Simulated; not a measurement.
Reactions of C4H6O (`C=CCC=O`).

Calculated with an electronic-structure code (gas phase, PBE0-D4/def2-TZVP geometries, no zero-point term in ΔE). CCSD(T)/CBS adds triple-zeta CCSD(T) − MP2 to the extrapolated MP2 energy (def2 sets, frozen cores). This one scheme is used for every species, atoms too. Open shells (•) are unrestricted, without spin–orbit coupling. Spin–orbit coupling would lower the free atoms: a little for C, O. def2 core potentials past Kr. Bonds to In are less sure, by a few kJ/mol each and by 10 to 20 or more in all where they break to atoms, as the def2 sets lack core-valence functions. One conformer a species, not always the lowest.

```
                                                  reaction  CCSD(T)/CBS(def2) (kJ/mol)
                                   `C=CCC=O` → `C=C/C=C\O`                          12
                                      `C=CCC=O` → `CC#COC`                           ?
                                    `C=CCC=O` → `C1=COCC1`                          -8
                         `C=CCC=O` + NH₃ → `C=CCN` + `C=O`                          74
               `C=CCC=O` + `OB(O)O` → `C=CCOB(O)O` + `C=O`                          80
                              `C=CCC=O` → 4 C• + 6 H• + O•                           ?
                                      `C=CCC=O` → `C#CCOC`                         147
`C=CCC=O` + `[NH2][InH2]` → `C=C[NH][InH2]` + acetaldehyde                           0
                                  `C=CCC=O` → `CC1(O)C=C1`                         142
            `C=CCC=O` + `OCC1CO1` → `O=COCC1CO1` + propene                           ?
```

(1) Fill in the missing values. (Best estimate.)

Largest T1 diagnostic: 0.016, for `[NH2][InH2]`.

## Answers

(1) Computed: `C=CCC=O` → `CC#COC`: +152.9 kJ/mol; `C=CCC=O` → 4 C• + 6 H• + O•: +4671.3 kJ/mol; `C=CCC=O` + `OCC1CO1` → `O=COCC1CO1` + propene: -52.2 kJ/mol.

Wall-clock times of runs on species here (4 to 14 atoms): PBE0-D4/def2-TZVP relaxation (17 runs), 2.4 to 38 s each on 2 to 4 threads, plus one NVIDIA H100 GPU for 3 of the runs; PBE0-D4/def2-TZVP vibrational analysis (11 runs), 4 s to 2.1 min each on 2 to 4 threads. They ran on various AMD EPYC and Arm Neoverse processors (where recorded). Some hosts and some GPUs were shared, so the times are rough. The program was a development build.
